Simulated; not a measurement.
Reactions of ClH4InN2, SMILES `[NH2][In]([NH2])[Cl]`.

Computed with an electronic-structure code on PBE0-D4/def2-TZVP structures; ΔE is electronic, products minus reactants. CCSD(T)/CBS is the MP2 limit (def2-TZVPP, def2-QZVPP) plus CCSD(T) − MP2 in def2-TZVPP, frozen cores. This one scheme is used for every species. Functionals use def2-TZVPP. Elements past krypton have def2 core potentials. For Ga, Ge, In outer-core shells are correlated without core-valence functions, which leaves a few kJ/mol of doubt a bond. Scalar relativity is left out up to krypton. One conformer a species, not always the lowest.

```json
{"reaction": "`[NH2][In]([NH2])[Cl]` + `CNC` → `C[N](C)[In]([NH2])[NH2]` + HCl", "r2SCAN-D4 (eV)": "1.37", "PBE0-D4 (eV)": "1.37", "CCSD(T)/CBS(def2) (eV)": "1.24"}
{"reaction": "`[NH2][In]([NH2])[Cl]` + `N[SiH]([SiH3])O[SiH3]` → `[NH2][In]([Cl])[O][SiH3]` + `N[SiH](N)[SiH3]`", "r2SCAN-D4 (eV)": "0.30", "PBE0-D4 (eV)": "0.31", "CCSD(T)/CBS(def2) (eV)": "0.31"}
{"reaction": "`[NH2][In]([NH2])[Cl]` + `[SiH3][O][Ga]([Cl])[Cl]` → `[NH2][In]([Cl])[Cl]` + `[NH2][Ga]([Cl])[O][SiH3]`", "r2SCAN-D4 (eV)": "-0.41", "PBE0-D4 (eV)": "-0.41", "CCSD(T)/CBS(def2) (eV)": "-0.41"}
{"reaction": "`[NH2][In]([NH2])[Cl]` + `CC1=COC1` → `[CH3][In]([NH2])[Cl]` + `NC1=COC1`", "r2SCAN-D4 (eV)": "0.41", "PBE0-D4 (eV)": "0.38", "CCSD(T)/CBS(def2) (eV)": "0.51"}
{"reaction": "`[NH2][In]([NH2])[Cl]` + `C[N](C)[InH][OH]` → `C[N](C)[In]([NH2])[Cl]` + `[NH2][InH][OH]`", "r2SCAN-D4 (eV)": "0.03", "PBE0-D4 (eV)": "0.03", "CCSD(T)/CBS(def2) (eV)": "0.02"}
{"reaction": "`[NH2][In]([NH2])[Cl]` + `CN(C)[Si]F` → `C[N](C)[In]([NH2])[Cl]` + `N[Si]F`", "r2SCAN-D4 (eV)": "0.17", "PBE0-D4 (eV)": "0.17", "CCSD(T)/CBS(def2) (eV)": "0.12"}
{"reaction": "`[NH2][In]([NH2])[Cl]` + `C[CH2][Ge][Cl]` → `[NH2][In]([Cl])[Cl]` + `C[CH2][Ge][NH2]`", "r2SCAN-D4 (eV)": "-0.55", "PBE0-D4 (eV)": "-0.52", "CCSD(T)/CBS(def2) (eV)": "-0.51"}
{"reaction": "`[NH2][In]([NH2])[Cl]` + `[NH2][Al]([F])[F]` → `[NH2][In]([NH2])[NH2]` + `[F][Al]([F])[Cl]`", "r2SCAN-D4 (eV)": "0.68", "PBE0-D4 (eV)": "0.67", "CCSD(T)/CBS(def2) (eV)": "0.60"}
```

Largest T1 diagnostic: 0.016, for `[NH2][InH][OH]`.

Wall times of runs on species here (2 to 16 atoms): PBE0-D4/def2-TZVPP single point (23 runs), 0.2 to 10 s each on 2 to 4 threads, plus one NVIDIA H100 GPU for 4 of the runs; MP2/def2-QZVPP single point (19 runs), 3.2 to 32 s each on 2 to 4 threads, plus one NVIDIA H100 GPU for 5 of the runs; PBE0-D4/def2-TZVP relaxation (23 runs), 0.65 to 81 s each on 2 to 4 threads, plus one NVIDIA H100 GPU for 5 of the runs; PBE0-D4/def2-TZVP vibrational analysis (20 runs), 1.5 s to 3.5 min each on 2 to 4 threads, plus one NVIDIA H100 GPU for 3 of the runs. They ran on various AMD EPYC, Arm Neoverse and Intel Xeon processors (where recorded). Some hosts and some GPUs were shared, and the program was a development build.
